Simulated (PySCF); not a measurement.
**Simulated absorption spectrum**

Species: C7H7BO2.
InChI=1S/C7H7BO2/c9-8-7-4-2-1-3-6(7)5-10-8/h1-4,9H,5H2

Computed, not measured: TDDFT PBE0/def2-SVPD, vertical, gas phase, core orbitals frozen in the response in PySCF 2.14.0, density-fitted response routines. The structure is a single PBE0-D3(BJ)/def2-SVP conformer in the gas phase; no vibrational or solvent corrections. Torsions of this conformer, `[OH:1][B:2]1[O:3][CH2:4][c:5]2[cH:6][cH:7][cH:8][cH:9][c:10]21`: H–O1–B2–O3 0°.

Computed states:

```
state  E (eV)       f
   S1    5.19   0.015
   S2    5.84   0.044
   S3    6.62  0.0029
   S4    6.64   0.598
   S5    6.67  0.0041
   S6    6.69   0.441
   S7    6.82  0.0001
   S8    7.00  0.0009
   S9    7.07  0.0011
  S10    7.20  0.0001
```

Each state is given a Gaussian of 0.25 eV full width at half maximum, with ε(max) = 2.175×10⁸ f / Δν̃ (Δν̃ the width in cm⁻¹). The width is an assumption, not a result. The curve ends short of the highest state used, and states not computed would add to its high-energy end.

(1) Give the broadened spectrum and its maxima.

(2) On this curve, what absorbance would a 10⁻⁵ mol/L sample give at 222 nm over a 1 cm path?

(3) Coming from long wavelengths, where does ε first pass 100 L mol⁻¹ cm⁻¹?

Answers

(1) 
(λ (nm), ε (L mol⁻¹ cm⁻¹)): (187.9, 92835), (190.9, 34068), (193.9, 5403), (197.0, 360), (200.0, 28), (203.0, 197), (206.0, 1148), (209.0, 3251), (212.0, 4738), (215.0, 3753), (218.1, 1638), (221.1, 437), (224.1, 82), (227.1, 78), (230.1, 298), (233.1, 790), (236.1, 1358), (239.2, 1556), (242.2, 1214), (245.2, 670), (248.2, 268), (251.2, 80), (254.2, 18), (257.2, 3)

Maxima: 239 nm (5.19 eV), ε about 1600, made up of S1 (100%); 212 nm (5.84 eV), ε about 4800, made up of S2 (100%) (ε in L mol⁻¹ cm⁻¹; maxima over ε = 5, shares over 10%). At its high-energy end, 6.60 eV, the curve is still rising (ε about 94000, from S4 and S6).

(2) 222 nm is 5.585 eV, where ε is about 270 L mol⁻¹ cm⁻¹, so A = ε c l ≈ 0.0027 (Beer–Lambert, with the gas-phase spectrum and the assumed width).

(3) At about 251 nm (4.95 eV), 0.25 eV below S1.

The vertical ionisation energy (ΔSCF) is 9.05 eV, 1.86 eV above S10.

Hardware: one thread, Arm Neoverse V2, no GPU, on a shared host. Cost: 5.1 min.
